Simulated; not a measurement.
Reactions of FGaH4OSi, SMILES `[OH][GaH][SiH2]F`.

Computed with an electronic-structure code on PBE0-D4/def2-TZVP structures; ΔE is electronic, products minus reactants. CCSD(T)/CBS is the MP2 limit (def2-TZVPP, def2-QZVPP) plus CCSD(T) − MP2 in def2-TZVPP, frozen cores. This one scheme is used for every species. Functionals use def2-TZVPP. For Ga, Ge outer-core shells are correlated without core-valence functions, which leaves a few kJ/mol of doubt a bond. Scalar relativity is left out up to krypton. Each species was taken in one conformer, which may not be the lowest.

```
                                                                reaction  CCSD(T)/CBS(def2) (kcal/mol)
                     `[OH][GaH][SiH2]F` + H₂O → `O[SiH2][GaH][OH]` + H–F                             ?
                  `[OH][GaH][SiH2]F` + HCl → `[OH][GaH][Cl]` + `F[SiH3]`                             ?
      `[OH][GaH][SiH2]F` + `C[SiH2]O` → `C[SiH2]O[SiH2]F` + `[OH][GaH2]`                         -30.5
`[OH][GaH][SiH2]F` + `C#[C][GeH3]` → `F[SiH2]C#[C][GeH3]` + `[OH][GaH2]`                             ?
                  `[OH][GaH][SiH2]F` + H₂S → `[OH][GaH][SH]` + `F[SiH3]`                         -21.5
                            `[OH][GaH][SiH2]F` → `[OH][GaH2]` + `F[SiH]`                          50.3
              `[OH][GaH][SiH2]F` + `C#CO` → `C#CO[SiH2]F` + `[OH][GaH2]`                         -23.8
                          `[OH][GaH][SiH2]F` → `[OH][GaH][F]` + `[SiH2]`                          67.3
                         `[OH][GaH][SiH2]F` + H₂ → `F[SiH2][GaH2]` + H₂O                          12.8
      `[OH][GaH][SiH2]F` + `FC[SiH3]` → `FC[SiH2][SiH2]F` + `[OH][GaH2]`                           3.8
```

**Question.** Fill in the missing values. (Estimate.)

**Answer.** The calculation gave: `[OH][GaH][SiH2]F` + H₂O → `O[SiH2][GaH][OH]` + H–F: +8.4 kcal/mol; `[OH][GaH][SiH2]F` + HCl → `[OH][GaH][Cl]` + `F[SiH3]`: -28.9 kcal/mol; `[OH][GaH][SiH2]F` + `C#[C][GeH3]` → `F[SiH2]C#[C][GeH3]` + `[OH][GaH2]`: -8.3 kcal/mol.

Largest T1 diagnostic: 0.015, for `F[SiH]`.

Wall times of runs on species here (2 to 12 atoms): PBE0-D4/def2-TZVPP single point (23 runs), 0.05 to 11 s each on 2 to 4 threads; MP2/def2-QZVPP single point (11 runs), 9 to 58 s each on 2 to 4 threads, plus one NVIDIA H100 GPU for one of the runs; PBE0-D4/def2-TZVP relaxation (23 runs), 0.15 s to 4 min each on 2 to 4 threads, plus one NVIDIA H100 GPU for one of the runs; PBE0-D4/def2-TZVP vibrational analysis (23 runs), 0.15 s to 9 min each on 2 to 4 threads, plus one NVIDIA H100 GPU for one of the runs. They ran on various AMD EPYC, Arm Neoverse and Intel Xeon processors (where recorded). Some hosts and some GPUs were shared, and the program was a development build.
